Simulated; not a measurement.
A made-up structure of C2H5BSi, singlet:

```xyz
9
angstrom
Si 0.0911 -0.2773 0.1373
B -0.3401 1.4745 -0.6888
C 0.5524 -1.6754 0.0844
C 0.1501 -1.2114 1.2751
H 0.3168 1.6953 -1.6066
H -0.2203 2.3443 0.0539
H -1.4363 1.4557 -1.0360
H 0.9410 -2.5793 -0.3637
H 0.0413 -1.5417 2.2987
```

It is relaxed with PBE-D4/def2-SVP and then PBE0-D4/def2-TZVP. Atoms count as bonded within 1.22 times the sum of their covalent radii (H–H: 0.88 Å). The end point is not checked to be a true minimum.

Problem. Does its bonding change? (A judgement: the text doesn't fix the answer.)

Solution. The calculation gives: No: no bond forms or breaks.

Where it ends: The first stage lowers the energy by 4.66 eV in 13 steps. It ends as C₂H₅BSi ([BH3][Si]1[CH][CH]1):
```xyz
9
angstrom
Si 0.3175 0.0309 0.0931
B -0.2665 1.6748 -0.7426
C 0.5572 -1.7368 0.1038
C 0.1585 -1.2669 1.3067
H 0.2682 1.8357 -1.8029
H -0.3485 2.5626 0.0580
H -1.3299 1.0365 -0.8458
H 0.7914 -2.7229 -0.2801
H -0.0519 -1.7291 2.2641
```

Labels in which every atom is bracketed show which atoms are joined, not bond orders.

For scale, one of the runs: PBE0-D4/def2-TZVP relaxation, 160 basis functions, launched by `dft run in.yaml --threads 2 --pin off --events-out ev --progress --plain --max-ram 4352MiB`. The run took about 53 s on 2 CPU threads of an Intel Xeon Platinum 8259CL (shared host).
